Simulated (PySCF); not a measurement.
Cl$_{2}$F$_{4}$Ga$_{2}$, singlet, geometry from GFN2-xTB (such geometries of metal compounds can be far from the true shape), with bond 8-2 at 1.6 times its length; R2SCAN/STO-3G (PySCF).

The PySCF input:
```python
from pyscf import gto, scf, dft

mol = gto.Mole()
mol.atom = '''
    Ga    1.48853593   -0.00140692   -0.00941002
    Ga   -1.48853593    0.00140692    0.00941002
    Cl    0.00163966    1.67292292    0.00924832
    F     2.46114585   -0.02111287    1.43230365
    F     2.44287632    0.01647775   -1.46330522
    Cl   -0.00163966   -1.67292292   -0.00924832
    F    -2.44285519    0.00508666    1.46342443
    F    -3.04474563   -0.00156662   -2.29752259
'''
mol.basis = 'sto-3g'
mol.verbose = 4
mol.build()

mf = dft.RKS(mol)
mf.xc = 'r2scan'
mf.init_guess = '1e'
mf.kernel()
```

**Question.** What does PySCF print? Leave out banner, timings and long lists.

**Answer.** 
```
PySCF version 2.14.0

[INPUT] verbose = 4
[INPUT] num. atoms = 8
[INPUT] num. electrons = 132
[INPUT] charge = 0
[INPUT] spin (= nelec alpha-beta = 2S) = 0
[INPUT] symmetry False subgroup None
[INPUT] Mole.unit = angstrom
[INPUT] Symbol           X                Y                Z      unit          X                Y                Z       unit  Magmom
[INPUT]  1 Ga     1.488535930000  -0.001406920000  -0.009410020000 AA    2.812925234275  -0.002658693479  -0.017782360627 Bohr   0.0
[INPUT]  2 Ga    -1.488535930000   0.001406920000   0.009410020000 AA   -2.812925234275   0.002658693479   0.017782360627 Bohr   0.0
[INPUT]  3 Cl     0.001639660000   1.672922920000   0.009248320000 AA    0.003098508337   3.161366146308   0.017476791912 Bohr   0.0
[INPUT]  4 F      2.461145850000  -0.021112870000   1.432303650000 AA    4.650891609110  -0.039897542004   2.706661625715 Bohr   0.0
[INPUT]  5 F      2.442876320000   0.016477750000  -1.463305220000 AA    4.616367200985   0.031138434649  -2.765246102446 Bohr   0.0
[INPUT]  6 Cl    -0.001639660000  -1.672922920000  -0.009248320000 AA   -0.003098508337  -3.161366146308  -0.017476791912 Bohr   0.0
[INPUT]  7 F     -2.442855190000   0.005086660000   1.463424430000 AA   -4.616327271072   0.009612394289   2.765471376698 Bohr   0.0
[INPUT]  8 F     -3.044745630000  -0.001566620000  -2.297522590000 AA   -5.753735359666  -0.002960482741  -4.341688460101 Bohr   0.0

nuclear repulsion = 1399.41729943227
number of shells = 38
number of NR pGTOs = 222
number of NR cGTOs = 74
basis = sto-3g
ecp = {}

******** <class 'pyscf.dft.rks.RKS'> ********
method = RKS
initial guess = 1e
damping factor = 0
level_shift factor = 0
DIIS = <class 'pyscf.scf.diis.CDIIS'>
diis_start_cycle = 1
diis_space = 8
diis_damp = 0
SCF conv_tol = 1e-09
SCF conv_tol_grad = None
SCF max_cycles = 50
direct_scf = True
direct_scf_tol = 1e-13
XC library pyscf.dft.libxc version 7.1.2
    S. Lehtola, C. Steigemann, M. J. T. Oliveira, and M. A. L. Marques,  SoftwareX 7, 1–5 (2018)
XC functionals = r2scan
    J. W. Furness, A. D. Kaplan, J. Ning, J. P. Perdew, and J. Sun,  J. Phys. Chem. Lett. 11, 8208–8215 (2020)
    J. W. Furness, A. D. Kaplan, J. Ning, J. P. Perdew, and J. Sun,  J. Phys. Chem. Lett. 11, 9248–9248 (2020)
    J. W. Furness, A. D. Kaplan, J. Ning, J. P. Perdew, and J. Sun,  J. Phys. Chem. Lett. 11, 8208–8215 (2020)
    J. W. Furness, A. D. Kaplan, J. Ning, J. P. Perdew, and J. Sun,  J. Phys. Chem. Lett. 11, 9248–9248 (2020)
radial grids:
    Treutler-Ahlrichs [JCP 102, 346 (1995); DOI:10.1063/1.469408] (M4) radial grids

becke partition: Becke, JCP 88, 2547 (1988); DOI:10.1063/1.454033
pruning grids: <function nwchem_prune>
grids dens level: 3
symmetrized grids: False
atomic radii adjust function: <function treutler_atomic_radii_adjust>
small_rho_cutoff = 0
Set gradient conv threshold to 3.16228e-05
Initial guess from hcore.
  HOMO = -29.8303134609367  LUMO = -29.811409544874  gap/eV = 0.51440
tot grids = 136616
init E= -5072.42030475178
  HOMO = 1.8513029044226  LUMO = 1.85432751624788  gap/eV = 0.08230
cycle= 1 E= -5058.79416795721  delta_E= 13.6  |g|= 3.36  |ddm|= 8.94
  HOMO = -0.0995205629134508  LUMO = -0.0864903995549884  gap/eV = 0.35457
cycle= 2 E= -5065.02403162798  delta_E= -6.23  |g|= 5.43  |ddm|= 9.82
  HOMO = -0.0192025920378068  LUMO = 0.0632888025135619  gap/eV = 2.24471
cycle= 3 E= -5085.55621969427  delta_E= -20.5  |g|= 3.56  |ddm|= 10.8
  HOMO = 0.000611096728661775  LUMO = 0.0467915027714115  gap/eV = 1.25663
cycle= 4 E= -5089.02603291064  delta_E= -3.47  |g|= 2.96  |ddm|= 9.36
  HOMO = -0.00083193420598382  LUMO = 0.0338185498405106  gap/eV = 0.94289
cycle= 5 E= -5095.83632868537  delta_E= -6.81  |g|=  1.9  |ddm|= 9.99
  HOMO = 0.0960669279716432  LUMO = 0.101372802386766  gap/eV = 0.14438
cycle= 6 E= -5106.52866336413  delta_E= -10.7  |g|= 1.33  |ddm|= 7.78
  HOMO = -0.00512747025405114  LUMO = 0.00263611449429324  gap/eV = 0.21126
cycle= 7 E= -5103.56529149398  delta_E= 2.96  |g|= 3.42  |ddm|=  4.1

WARN: HOMO -0.0163941158366279 == LUMO -0.0159918422809403

cycle= 8 E= -5105.39324909224  delta_E= -1.83  |g|= 2.12  |ddm|=  3.4
  HOMO = -0.00659072051056259  LUMO = 0.00410557760573893  gap/eV = 0.29106
cycle= 9 E= -5098.75277068865  delta_E= 6.64  |g|= 4.06  |ddm|=  5.4
  HOMO = 0.216003692287119  LUMO = 0.372742661073692  gap/eV = 4.26508
cycle= 10 E= -5053.08689567735  delta_E= 45.7  |g|= 5.22  |ddm|= 8.96
  HOMO = -0.136883466267144  LUMO = -0.0478503026597077  gap/eV = 2.42272
cycle= 11 E= -5107.90610155178  delta_E= -54.8  |g|= 0.852  |ddm|= 10.5

WARN: HOMO -0.0121650809674101 == LUMO -0.011762102155682

cycle= 12 E= -5106.47141514726  delta_E= 1.43  |g|=  1.4  |ddm|= 5.89
  HOMO = -0.0729158628238262  LUMO = -0.0440069263604123  gap/eV = 0.78665
cycle= 13 E= -5108.26568238663  delta_E= -1.79  |g|= 0.583  |ddm|= 5.53
  HOMO = 0.0339451288810431  LUMO = 0.0433467239020013  gap/eV = 0.25583
cycle= 14 E= -5097.09966773057  delta_E= 11.2  |g|= 1.97  |ddm|= 7.75
  HOMO = 0.0716911860693918  LUMO = 0.0761846229262078  gap/eV = 0.12227
cycle= 15 E= -5099.04636374018  delta_E= -1.95  |g|= 4.51  |ddm|= 6.51
  HOMO = 0.0376304042324153  LUMO = 0.0435900132331938  gap/eV = 0.16217
cycle= 16 E= -5105.3709595441  delta_E= -6.32  |g|= 2.99  |ddm|= 4.54
  HOMO = 0.0335740666328241  LUMO = 0.0395501103810257  gap/eV = 0.16262
cycle= 17 E= -5106.12833753818  delta_E= -0.757  |g|= 2.09  |ddm|= 1.24
  HOMO = -0.0026382278759722  LUMO = -0.000307594054256566  gap/eV = 0.06342
cycle= 18 E= -5106.666218785  delta_E= -0.538  |g|= 1.44  |ddm|= 3.01
  HOMO = 0.138197161708266  LUMO = 0.21732192481785  gap/eV = 2.15309
cycle= 19 E= -5054.20522715335  delta_E= 52.5  |g|= 5.89  |ddm|=   10
  HOMO = 0.014733651782857  LUMO = 0.0165171510808051  gap/eV = 0.04853
cycle= 20 E= -5105.63536189366  delta_E= -51.4  |g|= 2.17  |ddm|=  9.5
  HOMO = -0.0062844446584561  LUMO = -0.00310466005365032  gap/eV = 0.08653
cycle= 21 E= -5105.59783406526  delta_E= 0.0375  |g|= 2.18  |ddm|= 2.89
  HOMO = -0.0536071317644345  LUMO = -0.0215009701691117  gap/eV = 0.87365
cycle= 22 E= -5105.74067220065  delta_E= -0.143  |g|= 2.72  |ddm|= 4.12
  HOMO = -0.0430989679144814  LUMO = -0.0329674574474128  gap/eV = 0.27569
cycle= 23 E= -5096.53052499594  delta_E= 9.21  |g|= 1.14  |ddm|= 8.17
  HOMO = 0.114066889061264  LUMO = 0.117875069678348  gap/eV = 0.10363
cycle= 24 E= -5105.84370706394  delta_E= -9.31  |g|= 1.74  |ddm|= 8.15
  HOMO = 0.0705079777724826  LUMO = 0.0722066080177342  gap/eV = 0.04622
cycle= 25 E= -5106.98782895002  delta_E= -1.14  |g|= 1.02  |ddm|= 2.93

WARN: HOMO 0.018569562080765 == LUMO 0.0189402679228476

cycle= 26 E= -5106.01045573117  delta_E= 0.977  |g|= 1.49  |ddm|= 2.89
  HOMO = -0.030617162015681  LUMO = -0.0240177419945058  gap/eV = 0.17958
cycle= 27 E= -5107.73702866705  delta_E= -1.73  |g|= 0.851  |ddm|= 3.16
  HOMO = -0.0871747902237487  LUMO = -0.0553057612370457  gap/eV = 0.86720
cycle= 28 E= -5108.01709764422  delta_E= -0.28  |g|= 0.564  |ddm|= 2.32
  HOMO = -0.0171905742177307  LUMO = -0.0108927941699685  gap/eV = 0.17137
cycle= 29 E= -5106.00977480496  delta_E= 2.01  |g|=  1.9  |ddm|= 4.05
  HOMO = -0.0133525158673215  LUMO = -0.0075005778735846  gap/eV = 0.15924
cycle= 30 E= -5105.95346637243  delta_E= 0.0563  |g|= 1.92  |ddm|= 0.207
  HOMO = -0.0119361289124932  LUMO = -0.00613313064000692  gap/eV = 0.15791
cycle= 31 E= -5105.94655543806  delta_E= 0.00691  |g|= 1.88  |ddm|= 0.262
  HOMO = -0.0095632997286047  LUMO = 0.00333994989664288  gap/eV = 0.35112
cycle= 32 E= -5096.73446183811  delta_E= 9.21  |g|=  1.1  |ddm|= 7.64
  HOMO = -0.00869195371511317  LUMO = -0.00452990462209824  gap/eV = 0.11326
cycle= 33 E= -5105.96387753294  delta_E= -9.23  |g|= 1.85  |ddm|= 7.73
  HOMO = 0.102976147984369  LUMO = 0.109756832430027  gap/eV = 0.18451
cycle= 34 E= -5095.78489619966  delta_E= 10.2  |g|= 6.93  |ddm|= 6.43
  HOMO = 0.0657656184868328  LUMO = 0.0748103315328001  gap/eV = 0.24612
cycle= 35 E= -5104.74734051842  delta_E= -8.96  |g|= 3.49  |ddm|= 4.05
  HOMO = 0.14567377766283  LUMO = 0.160367119818049  gap/eV = 0.39983
cycle= 36 E= -5088.42549808555  delta_E= 16.3  |g|= 9.61  |ddm|=  5.3
  HOMO = 0.417917136950512  LUMO = 0.46466146259596  gap/eV = 1.27198
cycle= 37 E= -5070.20069950089  delta_E= 18.2  |g|=  9.1  |ddm|= 6.21
  HOMO = 0.425629072385734  LUMO = 0.438866468612043  gap/eV = 0.36021
cycle= 38 E= -5075.73027960317  delta_E= -5.53  |g|= 9.95  |ddm|= 1.67
  HOMO = 0.425997194446531  LUMO = 0.446414851783461  gap/eV = 0.55559
cycle= 39 E= -5074.69561864689  delta_E= 1.03  |g|= 9.79  |ddm|= 0.317
  HOMO = 0.426319621612921  LUMO = 0.451290332085193  gap/eV = 0.67949
cycle= 40 E= -5074.13475350687  delta_E= 0.561  |g|= 9.71  |ddm|= 0.159
  HOMO = -0.128637796767089  LUMO = -0.124966192476148  gap/eV = 0.09991
cycle= 41 E= -5085.33353684183  delta_E= -11.2  |g|= 3.48  |ddm|= 10.1
  HOMO = 0.685846999762813  LUMO = 0.813153858828805  gap/eV = 3.46420
cycle= 42 E= -5055.43323726379  delta_E= 29.9  |g|= 5.95  |ddm|= 11.8
  HOMO = 0.230762929870672  LUMO = 0.280069206693992  gap/eV = 1.34169
cycle= 43 E= -5085.86912201748  delta_E= -30.4  |g|= 4.14  |ddm|= 7.78
  HOMO = 0.367901257869248  LUMO = 0.452412036000105  gap/eV = 2.29966
cycle= 44 E= -5052.85931644205  delta_E=   33  |g|= 5.76  |ddm|= 12.9
  HOMO = 0.0509006424454986  LUMO = 0.0985753514785929  gap/eV = 1.29729
cycle= 45 E= -5103.90992456631  delta_E= -51.1  |g|= 2.53  |ddm|= 10.1
  HOMO = -0.022975315334092  LUMO = -0.0217612687377048  gap/eV = 0.03304
cycle= 46 E= -5105.28285931726  delta_E= -1.37  |g|= 2.17  |ddm|= 7.08
  HOMO = 0.00881862844295872  LUMO = 0.0549067138470602  gap/eV = 1.25412
cycle= 47 E= -5095.36938011629  delta_E= 9.91  |g|= 1.63  |ddm|= 7.51
  HOMO = 0.03852044002932  LUMO = 0.0457309311561235  gap/eV = 0.19621
cycle= 48 E= -5106.07865088066  delta_E= -10.7  |g|= 1.44  |ddm|=    8
  HOMO = 0.0197705984781457  LUMO = 0.0246661372490931  gap/eV = 0.13321
cycle= 49 E= -5106.97490779861  delta_E= -0.896  |g|= 1.28  |ddm|= 2.95
  HOMO = -0.075510337097683  LUMO = -0.034593701502422  gap/eV = 1.11340
cycle= 50 E= -5108.14539006749  delta_E= -1.17  |g|= 0.595  |ddm|= 3.34
SCF not converged.
SCF energy = -5108.14539006749
```

The run did not converge; its last values are not results.
